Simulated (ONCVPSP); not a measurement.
Cutoff test, radium (Ra), ONCV

```
Element                 : radium
Generator               : ONCVPSP 4.0.1
Type                    : optimised norm-conserving Vanderbilt (ONCV)
Functional              : PBE
Relativity              : fully relativistic
Frozen core             : [Xe] 4f14 5d10
Valence charge          : 10
Reference configuration : 6s2 6p6 7s2
Partial waves           : 6s+7s: rc 3.10 bohr, ncon 4, nbas 7, qcut 3.5 1/bohr, 2 projectors; 6p: rc 3.30 bohr, ncon 3, nbas 7, qcut 5.3 1/bohr, 2 projectors, debl 1.1 Ha; d scattering state at 0.42 Ha: rc 3.55 bohr, ncon 4, nbas 8, qcut 2.5 1/bohr, 2 projectors, debl 2.9 Ha
Local potential         : polynomial inside 3.00 bohr (lpopt 5, dvloc0 2 Ha)
Core correction         : none
```

Open shells are filled in proportion to 2j + 1.

In the d channel the program set the typed energies aside and used 0.050, 2.950 Ha (j = l + 1/2; the other j can differ).

Question: For each optimised wave give the share of its norm inside rc, the residual kinetic energy above qcut (Ha) and the cutoffs (Ha) for errors of 10, 1, 0.1 and 0.01 mHa per electron.

Answer:

```
               wave  norm inside rc  residual KE  10 mHa  1 mHa  0.1 mHa  0.01 mHa
                 6s           0.985      1.1e-05     1.6    2.9      4.9       6.4
                 7s           0.131      5.2e-05     1.4    3.6      5.6      13.5
           6p j=3/2           0.921      2.4e-09     2.6    6.5      8.6      10.3
p projector 2 j=3/2           0.173      2.4e-09     2.6    6.5      8.7      10.4
           6p j=1/2           0.966      1.5e-09     3.2    4.2      7.1       9.5
p projector 2 j=1/2           0.212      2.1e-09     3.1    4.2      8.1      10.1
d projector 1 j=5/2           0.107      2.1e-04     1.5    2.5      3.9      14.3
d projector 2 j=5/2           0.170      7.2e-01     5.0    6.6     13.1      21.0
d projector 1 j=3/2           0.457      9.1e-04     2.1    3.1      9.3      17.9
d projector 2 j=3/2           0.172      7.7e-01     5.1    6.5     13.6      21.7
```

The occupied waves need 6.5 Ha and 8.6 Ha for 1 and 0.1 mHa.

The ONCVPSP run behind this took 8.1 s of wall time on one thread (processor not recorded).
